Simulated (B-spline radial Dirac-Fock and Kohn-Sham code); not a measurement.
Model: configuration-average Dirac-Fock orbitals. Program: a B-spline atomic structure program.

Question: This computed X-ray form factor belongs to an atom or ion in its tabulated ground configuration. Which?

| sin θ/λ (Å⁻¹) | f₀ |
| --- | --- |
| 0.15 | 15.983 |
| 0.3 | 15.931 |
| 0.35 | 15.906 |
| 0.4 | 15.878 |
| 0.6 | 15.728 |
| 1.2 | 14.959 |
| 2.5 | 12.261 |
| 3.5 | 10.064 |
| 5 | 7.615 |

Answer: Hs⁹²⁺, with 16 electrons in [Ne] 3s2 3p4. f₀ tends to the number of electrons as s goes to zero, which the first rows give only roughly, and the rate of fall reflects the nuclear charge, 108.
